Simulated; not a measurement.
Reactions of `CC(C)(C)OC=O`.

Gas-phase electronic energies from the program, PBE0-D4/def2-TZVP geometries. CCSD(T)/CBS adds triple-zeta CCSD(T) − MP2 to the extrapolated MP2 energy (def2 sets, frozen cores). This one scheme is used for every species. Functionals use def2-TZVPP. B3LYP here is the variant with VWN-RPA as its local correlation; programs differ in this. For Ga outer-core shells are correlated without core-valence functions, which leaves a few kJ/mol of doubt a bond. Scalar relativity is left out up to krypton. Each species was taken in one conformer, which may not be the lowest.

| reaction | r2SCAN-D4 (eV) | PBE-D4 (eV) | LDA (SPW92) (eV) | B3LYP-D4 (eV) |
| --- | --- | --- | --- | --- |
| `CC(C)(C)OC=O` + `[SiH3]S` → `O=CS[SiH3]` + `CC(C)(C)O` | 0.31 | 0.24 | 0.33 | 0.32 |
| `CC(C)(C)OC=O` + H–F → `O=CF` + `CC(C)(C)O` | 0.31 | 0.30 | 0.38 | 0.32 |
| `CC(C)(C)OC=O` + H₂ → `CC(C)C` + `O=CO` | -0.73 | -0.79 | -0.67 | -0.78 |
| `CC(C)(C)OC=O` + `[OH][Ga]([Cl])[Cl]` → `CC(C)(C)[O][Ga]([Cl])[Cl]` + `O=CO` | 0.04 | -0.01 | 0.03 | -0.01 |

**Question.** Give the CCSD(T)/CBS values in the same order. (Estimate.)

**Answer.** Computed: 0.31, 0.39, -0.76, 0.03 eV.

Largest T1 diagnostic: 0.017, for `O=CS[SiH3]`.

Wall times of runs on species here: PBE0-D4/def2-TZVP vibrational analysis (8 runs), 0.15 s to 2.8 min each. They ran on 2 to 4 threads of various AMD EPYC, Arm Neoverse and Intel Xeon processors (where recorded). Some shared hosts; development build.
